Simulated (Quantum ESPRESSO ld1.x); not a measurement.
ld1.x (Quantum ESPRESSO 7.5) input

```
 &input
    zed=102.0,
    iswitch=1,
    rel=1,
    dft='REVPBE',
    config='[Rn] 5f11 6d1',
    verbosity='high',
    prefix='ld1',
    max_out_wfc=37,
    file_charge='ld1.rho',
 /
```

Command: `OMP_NUM_THREADS=1 ld1.x < ld1.in > ld1.out`

Output (excerpt):

```
     Program LD1 v.7.5 starts

     --------------------------- All-electron run ----------------------------

     scalar relativistic calculation

     atomic number is102.00
     dft =REVPBE   lsd =0 sic =0 latt =0  beta=0.20 tr2=1.0E-14
     Exchange-correlation= REVPBE
                           (   1   4   4   4   0   0   0)
     mesh =2155 r(mesh) = 100.18587 a.u. xmin = -8.00 dx = 0.00800
     1 Ry =  13.60569312 eV, c = 137.03599908

     n l     nl                  e(Ry)          e(Ha)          e(eV)
     1 0     1S 1( 2.00)  -11064.154979125   -5532.077489563-150535.4973112
     2 0     2S 1( 2.00)   -2158.915168004   -1079.457584002 -29373.5372544
     2 1     2P 1( 6.00)   -1713.287920964    -856.643960482 -23310.4696840
     3 0     3S 1( 2.00)    -565.265311647    -282.632655824  -7690.8263633
     3 1     3P 1( 6.00)    -444.585046370    -222.292523185  -6048.8877080
     4 0     4S 1( 2.00)    -155.205951626     -77.602975813  -2111.6845487
     4 1     4P 1( 6.00)    -116.039036302     -58.019518151  -1578.7915182
     3 2     3D 1(10.00)    -357.600631294    -178.800315647  -4865.4044500
     5 0     5S 1( 2.00)     -39.090792528     -19.545396264   -531.8573271
     5 1     5P 1( 6.00)     -26.454083210     -13.227041605   -359.9261380
     4 2     4D 1(10.00)     -82.881698961     -41.440849480  -1127.6629616
     6 0     6S 1( 2.00)      -8.465049160      -4.232524580   -115.1728611
     5 2     5D 1(10.00)     -14.941748640      -7.470874320   -203.2928467
     4 3     4F 1(14.00)     -49.792682194     -24.896341097   -677.4639537
     6 1     6P 1( 6.00)      -5.347497436      -2.673748718    -72.7564091
     5 3     5F 1(11.00)      -4.361605687      -2.180802843    -59.3426685
     6 2     6D 1( 1.00)      -2.750399210      -1.375199605    -37.4210876

     final scf error:  9.2E-15 reached in  40 iterations

     Etot =  -73178.097377 Ry,  -36589.048688 Ha, -995638.736233 eV

     Ekin =   91092.000134 Ry,   45546.000067 Ha, 1239369.799785 eV
     Encl = -189539.508439 Ry,  -94769.754219 Ha,-2578816.386500 eV
     Eh   =   26410.855217 Ry,   13205.427609 Ha,  359337.991203 eV
     Exc  =   -1141.444290 Ry,    -570.722145 Ha,  -15530.140722 eV
```

Run on one thread of a shared host, so times are rough (Intel(R) Xeon(R) Processor @ 2.60GHz): 0.76 s of CPU time, 2.1 s wall, 40 iterations on 2155 mesh points.
